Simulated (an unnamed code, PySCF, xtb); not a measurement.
Energy difference R1 → P1, each structure at its B3LYP-D3(BJ)/def2-TZVP stationary point, reached from a drawn start; harmonic modes at that level show minima.
R1, BH7O2Si (SMILES BO[SiH3].O) (charge 0, multiplicity 1):
```xyz
11

Si    -1.636     0.446     0.277
O     -0.292     0.520    -0.661
B      1.047     0.600    -0.259
H     -1.587    -0.763     1.147
H     -2.812     0.339    -0.613
H     -1.769     1.637     1.147
H      1.832     0.945    -1.094
H      1.280     0.826     0.900
O      1.579    -1.244    -0.224
H      1.298    -1.609    -1.073
H      1.060    -1.697     0.454
```
P1, BH7O2Si (SMILES BO.O[SiH3]) (charge 0, multiplicity 1):
```xyz
11

Si    -1.5778     1.4810    -0.7578
O     -0.2443     0.5140    -0.5092
H     -2.2323     1.1478    -2.0435
H     -1.1912     2.9102    -0.7725
H     -2.4754     1.1941     0.3753
H      0.4783     0.5439    -1.1426
O      0.5919    -1.3642     1.4033
B      1.7996    -1.7834     0.9940
H      0.1959    -0.7006     0.8100
H      2.2888    -1.3441    -0.0140
H      2.3668    -2.5989     1.6569
```

```
level                                                                 reaction energy (kJ/mol)  minus MP2/CBS(aug-cc-pV(T+d)Z, aug-cc-pV(Q+d)Z) + ΔCCSD(T)/aug-cc-pV(T+d)Z
--------------------------------------------------------------------  ------------------------  --------------------------------------------------------------------------
GFN1-xTB                                                                                 -14.1                                                                        -3.7
GFN2-xTB                                                                                  -8.7                                                                         1.7
HF/aug-cc-pV(T+d)Z                                                                       -25.7                                                                       -15.3
SVWN5/def2-TZVPPD                                                                          4.6                                                                        15.0
PBE-D4/def2-TZVPPD                                                                        -9.6                                                                         0.8
BLYP/def2-TZVPPD                                                                         -25.9                                                                       -15.5
BLYP-D3(BJ)/def2-TZVPPD                                                                  -17.7                                                                        -7.3
BLYP-D4/def2-TZVPPD                                                                      -17.1                                                                        -6.7
revPBE/def2-TZVPPD                                                                       -21.0                                                                       -10.6
revPBE-D3(BJ)/def2-TZVPPD                                                                -12.2                                                                        -1.8
revPBE-D4/def2-TZVPPD                                                                     -9.3                                                                         1.1
r2SCAN/def2-TZVPPD                                                                        -6.7                                                                         3.7
r2SCAN-D3(BJ)/def2-TZVPPD                                                                 -5.8                                                                         4.6
r2SCAN-D4/def2-TZVPPD                                                                     -6.0                                                                         4.4
B97M-V/def2-TZVPPD                                                                        -8.5                                                                         1.9
B3LYP/def2-TZVPPD                                                                        -21.7                                                                       -11.3
B3LYP-D3(BJ)/def2-TZVPPD                                                                 -15.0                                                                        -4.6
B3LYP-D4/def2-TZVPPD                                                                     -15.3                                                                        -4.9
PBE0/def2-TZVPPD                                                                         -11.3                                                                        -0.9
PBE0-D3(BJ)/def2-TZVPPD                                                                   -8.0                                                                         2.4
PBE0-D4/def2-TZVPPD                                                                       -8.1                                                                         2.3
BHLYP/def2-TZVPPD                                                                        -18.5                                                                        -8.1
BHLYP-D3(BJ)/def2-TZVPPD                                                                 -13.0                                                                        -2.6
BHLYP-D4/def2-TZVPPD                                                                     -13.5                                                                        -3.1
M06-2X/def2-TZVPPD                                                                        -6.6                                                                         3.8
CAM-B3LYP/def2-TZVPPD                                                                    -17.5                                                                        -7.1
CAM-B3LYP-D4/def2-TZVPPD                                                                 -14.3                                                                        -4.0
wB97X-V/def2-TZVPPD                                                                      -10.0                                                                         0.4
wB97M-V/def2-TZVPPD                                                                       -8.6                                                                         1.8
B2PLYP/def2-TZVPPD                                                                       -17.0                                                                        -6.6
B2PLYP-D4/def2-TZVPPD                                                                    -14.3                                                                        -3.9
MP2/aug-cc-pV(D+d)Z                                                                      -10.1                                                                         0.3
MP2/aug-cc-pV(T+d)Z                                                                       -8.7                                                                         1.7
SCS-MP2/aug-cc-pV(D+d)Z                                                                  -13.4                                                                        -3.0
SCS-MP2/aug-cc-pV(T+d)Z                                                                  -12.5                                                                        -2.1
SCS-MP2/aug-cc-pV(Q+d)Z                                                                  -13.1                                                                        -2.7
CCSD/aug-cc-pV(D+d)Z                                                                     -13.0                                                                        -2.6
CCSD/aug-cc-pV(T+d)Z                                                                     -11.8                                                                        -1.4
CCSD(T)/aug-cc-pV(T+d)Z                                                                   -9.8                                                                         0.6
MP2/CBS(aug-cc-pV(T+d)Z, aug-cc-pV(Q+d)Z) + ΔCCSD(T)/aug-cc-pV(T+d)Z                     -10.4                                                                         0.0
```

 The comparison column counts from a level with limits of its own.

P less R. No zero-point or thermal terms. One arrangement of each flexible species, with no search for the lowest. No counterpoise correction.

Cores are frozen in the correlated methods. CBS: X⁻³ extrapolation of the correlation energy, Hartree–Fock from the larger set.

Programs: the unnamed code with Gaussian orbitals; PySCF for M06-2X and the D3/D4 terms; xtb for the GFN methods. Each number belongs to the level named beside it.
